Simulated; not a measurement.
Reactions of C2H6BCl2N, SMILES `CN(C)B(Cl)Cl`.

Calculated with an electronic-structure code (gas phase, PBE0-D4/def2-TZVP geometries, no zero-point term in ΔE). CCSD(T)/CBS is the MP2 limit (def2-TZVPP, def2-QZVPP) plus CCSD(T) − MP2 in def2-TZVPP, frozen cores. This one scheme is used for every species, atoms too. For atomizations the MP2-based limit and the directly extrapolated one differ by several kJ/mol either way, and by 10 to 25 for some Ge, Se and Sn compounds, so smaller differences from it don't rank the levels. DFT in def2-TZVPP. B3LYP here is the variant with VWN-RPA as its local correlation; programs differ in this. No spin–orbit coupling; open shells (•) take unrestricted orbitals. Spin–orbit coupling would lower the free atoms: a little for B, C, Cl. Bonds to Ge, Se are less sure, by a few kJ/mol each and by 10 to 20 or more in all where they break to atoms, as the def2 sets lack core-valence functions. Scalar relativity is left out up to krypton. Each species was taken in one conformer, which may not be the lowest.

```
                                                              reaction  HF/CBS(def2) (kJ/mol)  B3LYP-D4 (kJ/mol)  ωB97X-V (kJ/mol)  CCSD/CBS(def2) (kJ/mol)
  `CN(C)B(Cl)Cl` + `[OH][GeH2][SeH]` → `C[Se][GeH2][OH]` + `CNB(Cl)Cl`                    -24                -22               -19                      -21
                                     `CN(C)B(Cl)Cl` → `ClBCl` + `C=NC`                    207                239               252                      245
                             `CN(C)B(Cl)Cl` + NH₃ → `NB(Cl)Cl` + `CNC`                     -8                 11                10                       13
                        `CN(C)B(Cl)Cl` + H₂Se → `ClB(Cl)[SeH]` + `CNC`                     75                 77                77                       75
                      `CN(C)B(Cl)Cl` → `[CH2]` (triplet) + `CNB(Cl)Cl`                    255                403               421                      398
                        `CN(C)B(Cl)Cl` → B• + 2 C• + 2 Cl• + 6 H• + N•                   3411               4620              4632                     4532
`CN(C)B(Cl)Cl` + `[OH][Al]([F])[F]` → `C[O][Al]([F])[F]` + `CNB(Cl)Cl`                     12                 29                31                       35
                 `CN(C)B(Cl)Cl` + `CC(=O)O` → `CC(=O)OB(Cl)Cl` + `CNC`                     33                 50                51                       52
                          `CN(C)B(Cl)Cl` + CH₃OH → `COB(Cl)Cl` + `CNC`                    -19                 -2                -2                        1
                                 `CN(C)B(Cl)Cl` + H₂ → `ClBCl` + `CNC`                     80                116               113                      111
```

(1) Give the CCSD(T)/CBS values in the same order. (Estimate.)

Largest T1 diagnostic: 0.015, for `CC(=O)O`.

Results:

(1) Computed: -21, 247, 17, 75, 411, 4606, 38, 55, 4, 118 kJ/mol.

Wall-clock times of runs on species here (2 to 12 atoms): PBE0-D4/def2-TZVPP single point (19 runs), 0.05 to 5.5 s each on 2 to 4 threads; B3LYP-D4/def2-TZVPP single point (19 runs), 0.1 to 8.5 s each on 2 to 4 threads; CCSD(T)/def2-QZVPP single point (6 runs), 0.15 to 87 s each on 2 threads, plus one NVIDIA H100 GPU for one of the runs; MP2/def2-QZVPP single point (13 runs), 8.5 to 41 s each on 2 to 4 threads; PBE0-D4/def2-TZVP relaxation (19 runs), 0.15 s to 3.8 min each on 2 to 4 threads; PBE0-D4/def2-TZVP vibrational analysis (18 runs), 0.15 s to 4.8 min each on 2 to 4 threads. They ran on various AMD EPYC and Arm Neoverse processors (where recorded). Some hosts and some GPUs were shared, so the times are rough. The program was a development build.
